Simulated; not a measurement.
Family: H-ended zinc-blende GaAs [110] rods of face-fused cages. Isolated molecules, 0 K electronic values unless said otherwise. Each species was relaxed from one start; no search for lower structures was made at this level.

These are the program with PBE-D3(BJ)/def2-SVP values and carry that method's errors. All candidates: neutral, multiplicity 1.

* **dipole moment**: 33.16 D
* **vertical ionisation energy (Delta-SCF)**: 6.37 eV
* **HOMO–LUMO gap**: 1.84 eV

### Question
Identify which member has these values.
(A) As7Ga7H20 rod of 2 cages
(B) As11Ga11H28 rod of 4 cages
(C) As15Ga15H36 rod of 6 cages

### Answer
C, As15Ga15H36 rod of 6 cages. The others give As7Ga7H20 rod of 2 cages: 10.69 D, 7.62 eV, 3.64 eV; As11Ga11H28 rod of 4 cages: 21.32 D, 6.85 eV, 2.57 eV
